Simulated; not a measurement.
Reactions of CH5ISSi (`CS[SiH2]I`).

Program: an electronic-structure code. Geometries: PBE0-D4/def2-TZVP. ΔE: electronic, gas phase. CBS: MP2 limit from def2 TZ/QZ plus the TZ coupled-cluster correction, frozen cores. This one scheme is used for every species. def2 core potentials past Kr. For I outer-core shells are correlated without core-valence functions, which leaves a few kJ/mol of doubt a bond. Each species was taken in one conformer, which may not be the lowest.

Question: Order these by ΔE at CCSD(T)/CBS, lowest first. (An estimate is asked.)
A. `CS[SiH2]I` + `CO[SiH](Cl)Cl` → `CO[SiH2]SC` + `Cl[SiH](Cl)I`
B. `CS[SiH2]I` + H₂ → `CS[SiH3]` + HI
C. `CS[SiH2]I` + `CB(O)CN` → `CB(O)[SiH2]I` + `CSCN`

Answer: A (+26.4 kJ/mol), B (+77.6 kJ/mol), C (+105.4 kJ/mol).

Largest T1 diagnostic: 0.011, for `CB(O)[SiH2]I`.

Wall times of runs on species here: PBE0-D4/def2-TZVP vibrational analysis (8 runs), 0.15 s to 3.2 min each. They ran on 2 to 4 threads of various AMD EPYC and Arm Neoverse processors (where recorded), plus one NVIDIA H100 GPU for one of the runs. Some shared hosts and GPUs; development build.
